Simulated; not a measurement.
All-electron atom: I33+ in [Ne] 3s2 3p5.5 3d2 4f0.5 (fractional occupations, a model configuration).

All-electron calculation, scalar-relativistic Kohn-Sham, exchange-only LDA, spin-polarised, spherical densities, finite nucleus; open shells are filled with parallel spins first (spin-orbit coupling, left out, can overturn this in heavy ions); Fermi nuclear charge, rms radius 4.75 fm. Program: a radial shooting solver on a logarithmic mesh with Libxc functionals.

Energy parts (eV):
part                   energy
total             -171138.882
kinetic            180656.688
electron-nucleus  -378945.666
Hartree             30297.721
exchange            -3147.625

Orbitals (lengths in bohr, moments of r in powers of bohr; r(90%) holds 90 % of the orbital's charge):
orbital  occ.  eigenvalue (eV)  <1/r>  r(90%)      <r>
1s up       1        -34628.40  56.78  0.0490  0.02725
1s down     1        -34627.03  56.78  0.0490  0.02725
2s up       1        -6733.959  13.11   0.179   0.1164
2s down     1        -6724.961  13.12   0.179   0.1163
2p up       3        -6226.198  12.53   0.165   0.1016
2p down     3        -6218.774  12.54   0.165   0.1015
3s up       1        -2422.102  5.116   0.423   0.2909
3s down     1        -2409.297  5.105   0.424   0.2913
3p up       3        -2260.871  4.912   0.421   0.2838
3p down   2.5        -2247.802  4.902   0.422   0.2842
3d up       2        -2053.794  4.698   0.387   0.2525
3d down     0        -2039.321  4.693   0.388   0.2529
4f up     0.5        -1000.011  2.298   0.723   0.4946
4f down     0        -990.5181  2.290   0.725   0.4963

The highest occupied level is 4f up at -1000.0 eV. The configuration is held as typed, so some empty levels lie below it. The electron density at the nucleus is 2.562e+05 e/bohr^3 (large components only). Summed over all electrons, <r^2> = 1.099 bohr^2, which gives a Langevin (diamagnetic) susceptibility term of -0.87 x 10^-6 cm^3/mol. The density falls to 0.001 e/bohr^3 at r = 1.10 bohr.

Cost: the run behind this took 0.12 s (wall time) on one thread (processor not recorded).
